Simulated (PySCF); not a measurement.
System: H4S2, charge 1, multiplicity 2. It need not be the lowest isomer of its formula. SMILES: S.[SH2+]
Coordinates optimised at B3LYP-D3(BJ)/def2-TZVP (unnamed code):
```
S
H 1 1.3503
H 1 1.3503 2 92.89
S 1 2.8638 2 89.55 3 -89.57
H 4 1.3503 1 89.55 2 -87.85
H 4 1.3503 5 92.89 1 89.57
```
Charge +1, spin multiplicity 2.

Dispersion corrections to the total energy (kcal/mol) from the dftd3 and dftd4 libraries through PySCF: D3(BJ) without and D4 with the three-body term, each with the damping fitted for the functional named.

| functional | D3(BJ) | D4 |
|---|---|---|
| B2GP-PLYP | -1.74 | -0.71 |
| BP86 | (withheld) | -2.29 |
| HSE06 | (withheld) | -1.32 |
| B3LYP | -4.27 | -2.75 |
| HF | (withheld) | -5.85 |
| PW6B95 | -1.29 | -1.37 |
| PBE0 | -2.08 | -1.42 |

What belongs in the gaps?


- BP86, D3(BJ): -3.99
- HSE06, D3(BJ): -1.63
- HF, D3(BJ): -18.28
